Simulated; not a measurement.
Reactions of C2H8BFSi (`CB(F)C[SiH3]`).

Program: an electronic-structure code. Geometries: PBE0-D4/def2-TZVP. ΔE: electronic, gas phase. CCSD(T)/CBS is the MP2 limit (def2-TZVPP, def2-QZVPP) plus CCSD(T) − MP2 in def2-TZVPP, frozen cores. This one scheme is used for every species. No spin–orbit coupling; open shells (•) take unrestricted orbitals. Each species was taken in one conformer, which may not be the lowest.

(1) Order these by ΔE at CCSD(T)/CBS, lowest first. (Estimate.)
A. `CB(F)C[SiH3]` + H–F → `CB(F)F` + `C[SiH3]`
B. `CB(F)C[SiH3]` + H₂O → `CB(F)CO` + SiH₄
C. `CB(F)C[SiH3]` + CH₄ → `CB(C)C[SiH3]` + H–F
D. `CB(F)C[SiH3]` + `C=C=C(O)Cl` → `C=C=C(Cl)O[SiH3]` + `CB(C)F`
E. `CB(F)C[SiH3]` + `CC(=O)O` → `CB(F)OC(C)=O` + `C[SiH3]`
F. `CB(F)C[SiH3]` + NH₃ → `CB(N)C[SiH3]` + H–F
G. `CB(F)C[SiH3]` + `C1NCS1` → `[SiH3]N1CSC1` + `CB(C)F`
H. `CB(F)C[SiH3]` → `[CH2]B(C)F`• + `[SiH3]`•

Largest T1 diagnostic: 0.015, for `[SiH3]`•.

## Answers

(1) A (-1.41 eV), E (-0.95 eV), D (-0.79 eV), G (-0.37 eV), F (+0.21 eV), B (+1.26 eV), C (+1.52 eV), H (+3.85 eV).

Wall times of runs on species here: PBE0-D4/def2-TZVP vibrational analysis (18 runs), 0.8 s to 4.9 min each. They ran on 2 to 4 threads of various AMD EPYC, Arm Neoverse and Intel Xeon processors (where recorded). Some shared hosts; development build.
